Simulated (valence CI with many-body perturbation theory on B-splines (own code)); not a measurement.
The numbers below are computed, except where a source is named.
# Cf⁸³⁺: magnetic and hyperfine properties of the levels

Method: relativistic CI+MBPT: five valence electrons over a frozen Dirac-Fock core [Ne], radial functions for each j: 9 s, 9 p, 8 d, 6 f, 3 g, 1 h, with the one-electron correlation potential Σ1 (screened to all orders), the two-electron term Σ2, the three-electron term Σ3, Breit, model QED; selected single and double excitations, second order for the rest (own B-spline code, finite nucleus).

No measured spectrum was set against this ion. As an estimate, large intervals hold to a few tenths of a per cent, small ones and those within an open d or f shell to about a per cent. Among the levels kept, up to 620 cm⁻¹ of a level comes from second order outside the variational space, and about a tenth of that is noise between levels of different J, which matters for small intervals.

A/g_I is the dipole constant over the nuclear g factor μ/I (μ in nuclear magnetons, uniformly magnetised nucleus), B/Q the quadrupole constant per barn. Both hold the static response of the core; the bare values leave it out. Large factors of s and p1/2 electrons are usually good to 5 to 10 %; those of open d and f shells near neutrality can be off by tens of per cent, and small factors of p3/2, d and f electrons come from cancelling terms and can be off by a factor of two or in sign, in half-filled shells by more. B is blank for J = 1/2, where it vanishes, and for nearly pure S terms. Energies count from the lowest level.

Levels are named by their leading jj configuration (3d3/2^4 stands for four electrons in 3d with j = 3/2), which in mixed levels can hold well under half, so a name can repeat and another be missing. Letters in brackets count levels of one name in rising energy.

```csv
Level,E (× 10³ cm⁻¹),g,A/g_I (MHz),A/g_I bare,B/Q (MHz/b),B/Q bare
(3s^2 3p1/2^2 3p3/2) J=3/2,0.00,1.315,572000,568000,1230000,1220000
(3s^2 3p1/2^2 3d3/2) J=3/2,2671.3,0.770,310000,322000,225000,230000
(3s^2 3p1/2^2 3d5/2) J=5/2,5226.5,1.179,117000,123000,205000,208000
(3s^2 3p1/2 3p3/2^2) J=3/2,11415,1.444,-1250000,-1230000,41300,40800
(3s^2 3p1/2 3p3/2^2) J=5/2,11538,1.173,2410000,2380000,-2090,-2050
(3s^2 3p1/2 3p3/2^2) J=1/2,11721,0.628,9720000,9580000,,
(3s 3p1/2^2 3p3/2^2) J=5/2,13681,1.426,5370000,5280000,131000,130000
(3s^2 3p1/2 3p3/2 3d3/2) J=3/2 [a],13932,1.093,-2610000,-2550000,-145000,-143000
(3s 3p1/2^2 3p3/2^2) J=1/2,14018,1.594,2.05e+07,2.01e+07,,
(3s^2 3p1/2 3p3/2 3d3/2) J=5/2 [a],14038,0.956,1800000,1780000,-84100,-79900
(3s^2 3p1/2 3p3/2 3d3/2) J=1/2 [a],14094,0.558,4670000,4610000,,
(3s^2 3p1/2 3p3/2 3d3/2) J=3/2 [b],14115,0.929,1640000,1620000,-605000,-600000
(3s^2 3p1/2 3p3/2 3d3/2) J=7/2,14169,0.992,1770000,1750000,1440000,1430000
(3s^2 3p1/2 3p3/2 3d3/2) J=5/2 [b],14550,1.128,-116000,-105000,1300000,1290000
(3s^2 3p1/2 3p3/2 3d3/2) J=1/2 [b],14718,1.661,7930000,7790000,,
(3s^2 3p1/2 3p3/2 3d3/2) J=3/2 [c],14767,1.189,-1450000,-1420000,54000,51200
(3s 3p1/2^2 3p3/2 3d3/2) J=5/2 [a],16315,1.221,4410000,4340000,380000,375000
(3s 3p1/2^2 3p3/2 3d3/2) J=3/2 [a],16334,1.192,1430000,1410000,57400,53300
(3s 3p1/2^2 3p3/2 3d3/2) J=1/2 [a],16372,2.237,1.32e+07,1.30e+07,,
(3s^2 3p1/2 3p3/2 3d5/2) J=7/2 [a],16433,1.291,-755000,-736000,1340000,1330000
(3s 3p1/2^2 3p3/2 3d3/2) J=7/2,16448,1.194,4070000,4010000,1430000,1420000
(3s^2 3p1/2 3p3/2 3d5/2) J=9/2,16570,1.163,1340000,1330000,1430000,1420000
(3s^2 3p1/2 3p3/2 3d5/2) J=3/2 [a],16595,1.303,-1740000,-1710000,-487000,-481000
(3s 3p1/2^2 3p3/2 3d3/2) J=3/2 [b],16623,1.010,2740000,2710000,-589000,-582000
(3s^2 3p1/2 3p3/2 3d5/2) J=5/2 [a],16634,1.090,1860000,1840000,-888000,-877000
(3s^2 3p1/2 3d3/2^2) J=5/2,16664,0.804,28300,42400,450000,448000
(3s 3p1/2^2 3p3/2 3d3/2) J=1/2 [b],16780,0.538,4960000,4890000,,
(3s^2 3p1/2 3p3/2 3d5/2) J=5/2 [b],16813,1.284,-813000,-794000,-42800,-40400
(3s^2 3p1/2 3p3/2 3d5/2) J=7/2 [b],16858,1.124,1600000,1580000,-111000,-107000
(3s^2 3p1/2 3p3/2 3d5/2) J=3/2 [b],16963,0.928,3060000,3020000,118000,118000
(3s 3p1/2^2 3p3/2 3d3/2) J=5/2 [b],16969,0.853,58200,70800,493000,492000
(3s^2 3p1/2 3p3/2 3d5/2) J=1/2,16993,1.215,-3250000,-3190000,,
(3s^2 3p1/2 3d3/2^2) J=1/2,17432,0.626,9440000,9300000,,
(3s^2 3p1/2 3d3/2^2) J=3/2,17497,0.804,-1520000,-1480000,-113000,-111000
(3s 3p1/2^2 3p3/2 3d5/2) J=9/2,18693,1.315,3150000,3110000,1430000,1420000
(3s 3p1/2^2 3p3/2 3d5/2) J=5/2,18903,1.345,4860000,4790000,-686000,-678000
(3s 3p1/2^2 3p3/2 3d5/2) J=7/2 [a],18980,1.260,2040000,2020000,586000,584000
(3s 3p1/2^2 3p3/2 3d5/2) J=3/2 [a],19031,1.103,-3210000,-3140000,-684000,-677000
(3s 3p1/2^2 3d3/2^2) J=3/2,19076,0.495,-4830000,-4730000,4120,4410
(3s 3p1/2^2 3p3/2 3d5/2) J=7/2 [b],19134,1.157,-568000,-547000,579000,578000
```

Run time: the run behind this took 2.8 min (wall time) on one thread of Arm Neoverse V1. The host was shared, so the time is rough.
